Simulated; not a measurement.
`[CH3][AlH][CH]=O` + H–F → `O=[CH][AlH][F]` + CH₄ at 400 K and 1 bar (ligand exchange at the Al–C bond).

Computed with an electronic-structure code on PBE0-D4/def2-TZVP structures; ΔE is electronic, products minus reactants. CBS: MP2 limit from def2 TZ/QZ plus the TZ coupled-cluster correction, frozen cores. This one scheme is used for every species. Each species was taken in one conformer, which may not be the lowest.

| species | CCSD(T)/CBS energy (Eh) | H − E (kJ/mol) | S (J/(mol·K)) |
| --- | --- | --- | --- |
| `[CH3][AlH][CH]=O` | -396.26377 | 186.7 | 380.1 |
| H–F | -100.39570 | 36.5 | 182.2 |
| `O=[CH][AlH][F]` | -456.27101 | 95.4 | 339.8 |
| CH₄ | -40.46206 | 131.3 | 197.2 |

H − E and S are ideal-gas, rigid-rotor, harmonic terms from PBE0-D4/def2-TZVP, for one conformer and one mirror image of each species. 1 Eh = 2625.50 kJ/mol, R = 8.31446 J/(mol·K).

**Question.** By hand: ΔE, ΔH, ΔS and ΔG.

**Answer.** ΔE = (-456.27101) + (-40.46206) − (-396.26377) − (-100.39570) = -0.07360 Eh = -193.2 kJ/mol. Δ(H − E) = 95.4 + 131.3 − 186.7 − 36.5 = 3.5, so ΔH = -189.7 kJ/mol. ΔS = 339.8 + 197.2 − 380.1 − 182.2 = -25.3 J/(mol·K). ΔG = -189.7 − 400 × (-25.3)/1000 = -179.6 kJ/mol.

**Question.** By hand: the equilibrium constant, and the temperature at which ΔG would vanish if ΔH and ΔS stayed fixed.

**Answer.** log₁₀ K = −ΔG/(RT ln 10) = 23.5. ΔG = 0 at ΔH/ΔS = 7498 K, far beyond where these terms or the molecules hold.

ΔH outweighs TΔS. A doubt of 5 kJ/mol in ΔE shifts log₁₀ K by 0.7 here. Other conformers and mirror images would add mixing entropy, several J/(mol·K) or more a flexible species. Modes under 60 cm⁻¹, often nearly free rotors, make the harmonic entropy too high. These are equilibria of isolated gas molecules and say nothing of rates. Largest T1 diagnostic: 0.015 (customary marks: 0.02 for closed shells, 0.045 for open ones).

Wall-clock times of runs on species here (2 to 9 atoms): PBE0-D4/def2-TZVP relaxation (4 runs), 0.76 to 37 s each; PBE0-D4/def2-TZVP vibrational analysis (4 runs), 1.2 s to 2.2 min each. They ran on 2 threads of Arm Neoverse V1 (where recorded). Some hosts were shared with other jobs. The program was a development build.
